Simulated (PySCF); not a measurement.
S2 (SMILES S=S), triplet, at a GFN2-xTB geometry; HF/cc-pVDZ run with PySCF.

This input is right and runs as meant.

Input for PySCF:
```python
from pyscf import gto, scf

mol = gto.Mole()
mol.atom = '''
    S    -0.00000000   -0.00000000   -0.95002097
    S     0.00000000    0.00000000    0.95002097
'''
mol.basis = 'cc-pvdz'
mol.spin = 2
mol.verbose = 5
mol.build()

mf = scf.UHF(mol)
mf.kernel()
```

It converges to -795.06063 Eh.

Edit:
```diff
 mf = scf.UHF(mol)
-mf.kernel()
+mf.kernel
+print('E =', mf.e_tot)
```

**Question.** What does the program do after this edit?

**Answer.** mf.kernel was named but not called. No SCF is run; the script ends without an error and prints an energy of 0.

Edit:
```diff
 mol.basis = 'cc-pvdz'
-mol.spin = 2
+mol.spin = 3
 mol.build()
```

**Question.** What happens when this is run?

**Answer.** spin was given the multiplicity 2S+1, but PySCF reads 2S. The program stops before any SCF cycle: `RuntimeError: Electron number 32 and spin 3 are not consistent`.

Edit:
```diff
 mf = scf.UHF(mol)
+mf.max_cycle = 2
 mf.kernel()
```

**Question.** What does the program do after this edit?

**Answer.** max_cycle is too small for the SCF. The run doesn't converge: `SCF not converged.`.

Edit:
```diff
-mf = scf.UHF(mol)
+mf = scf.RHF(mol)
 mf.kernel()
```

**Question.** Predict the outcome of the edited job.

**Answer.** A restricted method was typed for an open shell. The run ends without an error, but with the result of another method (restricted open-shell): -795.04967 Eh against -795.06063 Eh for the correct input (6.88 kcal/mol). Signs: <S^2> 2.00 in place of 2.03.
